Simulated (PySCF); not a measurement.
Cartesian coordinates in Å; atom numbers follow the order of the lines, from 1:
```xyz
14

Hf    0.074    0.029   -1.355
C     0.529   -0.986    0.895
Cl    1.407   -2.458    0.946
C    -0.877   -0.874    0.781
C    -1.184    0.508    0.740
C     0.029    1.236    0.823
C     1.098    0.311    0.915
H    -1.577   -1.706    0.727
H    -2.180    0.937    0.638
H     0.126    2.321    0.798
H     2.160    0.538    0.984
Cl    2.294    0.044   -2.133
Cl   -0.956    1.887   -2.362
Cl   -0.963   -1.831   -2.353
```

[PySCF: geometry from PBE0-D3(BJ)/def2-SVP; shielding tensors at B3LYP/pcSseg-1 (def2-TZVP on Hf) (GIAO); scalar relativity only through the core potential; rapidly exchanging positions averaged; one conformer; no solvent]

References, each an isolated molecule treated in the same way: TMS for ¹³C (179.24 ppm), ¹H (31.38 ppm); ³⁵Cl (930.46 ppm) against HCl.

```tsv
atoms	nucleus	count	δ (ppm)
H8/H11	¹H	2	6.52
Cl12/Cl13/Cl14	³⁵Cl	3	393
C5/C6	¹³C	2	117.7
C4/C7	¹³C	2	120.9
C2	¹³C	1	?
H9/H10	¹H	2	?
Cl3	³⁵Cl	1	204
```

Estimate the values marked ?.

Results:


- C2: 130.3 ppm, carbon bonded to 2 C, Cl, Hf
- H9/H10: 6.33 ppm, hydrogen on a carbon bonded to 2 C, Hf

Hf is described by an effective core potential, so it has no shielding of its own here; spin–orbit effects on the atoms bonded to it, which can be large, are absent, and the values of these neighbours are rough. Carbons that carry Cl, above all several Cl atoms, come out too deshielded, partly because spin–orbit coupling is missing. Shifts are as computed, not scaled to solution data. Of 1211 compounds with measured shifts, 218 miss one by over three times the rms of a fit or turn the order of signals round; such compounds aren't used in these exercises. The averaged Cl atoms aren't alike in the static structure (σ from 507 to 552 ppm); the average presumes fast exchange among these sites.

The B3LYP/pcSseg-1 Hf:def2-TZVP NMR shielding run behind this (14 atoms in its input) took 56 s on one thread of Arm Neoverse V1, with a peak memory of 1.5 GiB. The host was shared, so the time is rough.
